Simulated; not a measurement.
Rf3+, 101 electrons, occupied as [Rn] 5f14 7s1.

Calculated with a radial shooting solver on a logarithmic mesh with Libxc functionals: Dirac Kohn-Sham, BP86, spin-unpolarised, spherical densities, finite nucleus; Fermi nuclear charge, rms radius 5.95 fm (estimated from 0.836 A^(1/3) + 0.57 fm).

Energy parts (eV):
| part | energy |
|---|---|
| total | -1053484.12 |
| kinetic | 1397532.10 |
| electron-nucleus | -2816670.62 |
| Hartree | 382208.82 |
| exchange-correlation | -16554.42 |

Orbitals (lengths in bohr, moments of r in powers of bohr; <r^-3> diverges for s and p1/2):
| orbital | occ. | eigenvalue (eV) | <r^-3> | <r> | small-component weight |
|---|---|---|---|---|---|
| 1s1/2 | 2 | -157163.8 | - | 0.01125 | 1.71e-01 |
| 2s1/2 | 2 | -30855.99 | - | 0.04625 | 4.13e-02 |
| 2p1/2 | 2 | -29948.33 | - | 0.03662 | 4.17e-02 |
| 2p3/2 | 4 | -22754.57 | 55720 | 0.04863 | 3.32e-02 |
| 3s1/2 | 2 | -8103.161 | - | 0.1214 | 1.44e-02 |
| 3p1/2 | 2 | -7671.919 | - | 0.1130 | 1.44e-02 |
| 3p3/2 | 4 | -5962.435 | 14610 | 0.1344 | 1.19e-02 |
| 3d3/2 | 4 | -5285.208 | 2632 | 0.1151 | 1.18e-02 |
| 3d5/2 | 6 | -4967.684 | 1864 | 0.1211 | 1.12e-02 |
| 4s1/2 | 2 | -2228.101 | - | 0.2612 | 5.49e-03 |
| 4p1/2 | 2 | -2023.332 | - | 0.2575 | 5.40e-03 |
| 4p3/2 | 4 | -1551.230 | 4123 | 0.2977 | 4.42e-03 |
| 4d3/2 | 4 | -1229.577 | 715.6 | 0.2903 | 4.20e-03 |
| 4d5/2 | 6 | -1147.896 | 490.6 | 0.3016 | 3.98e-03 |
| 4f5/2 | 6 | -724.2512 | 129.6 | 0.2826 | 3.63e-03 |
| 4f7/2 | 8 | -701.0432 | 119.1 | 0.2879 | 3.54e-03 |
| 5s1/2 | 2 | -548.8511 | - | 0.5260 | 1.96e-03 |
| 5p1/2 | 2 | -461.7720 | - | 0.5390 | 1.86e-03 |
| 5p3/2 | 4 | -335.2611 | 1096 | 0.6223 | 1.47e-03 |
| 5d3/2 | 4 | -208.0772 | 165.7 | 0.6731 | 1.24e-03 |
| 5d5/2 | 6 | -189.6072 | 111.0 | 0.7008 | 1.16e-03 |
| 6s1/2 | 2 | -105.0788 | - | 1.141 | 4.93e-04 |
| 6p1/2 | 2 | -77.8194 | - | 1.252 | 4.07e-04 |
| 6p3/2 | 4 | -56.8835 | 168.4 | 1.505 | 2.79e-04 |
| 5f5/2 | 6 | -47.2729 | 17.62 | 0.9223 | 6.95e-04 |
| 5f7/2 | 8 | -44.2688 | 15.68 | 0.9501 | 6.61e-04 |
| 7s1/2 | 1 | -28.1008 | - | 2.698 | 9.18e-05 |
| 6d3/2 | 0 | -27.8800 | 13.89 | 2.064 | 1.40e-04 |
| 6d5/2 | 0 | -26.3754 | 8.959 | 2.167 | 1.26e-04 |
| 7p1/2 | 0 | -21.8727 | - | 3.094 | 7.12e-05 |
| 7p3/2 | 0 | -18.5551 | 29.44 | 3.559 | 5.76e-05 |

The highest occupied level is 7s1/2 at -28.101 eV. The electron density at the nucleus is 1.719e+07 e/bohr^3. The density falls to 0.001 e/bohr^3 at r = 3.80 bohr. For comparison, the ionisation energy in NIST's Atomic Spectra Database is 31.87 eV (theoretical). In exact Kohn-Sham theory the highest level is minus the ionisation energy, but local and semilocal functionals leave it too shallow, through self-interaction and a potential that decays too fast; potentials with the right tail come closer. Summed over all electrons, <r^2> = 51.23 bohr^2, which gives a Langevin (diamagnetic) susceptibility term of -40.6 x 10^-6 cm^3/mol.

Beside tabulated values, note that spin-unpolarised runs miss the spin-polarisation part of the exchange energy of open shells.

The run behind this took 0.22 s of wall time on one thread (processor not recorded).
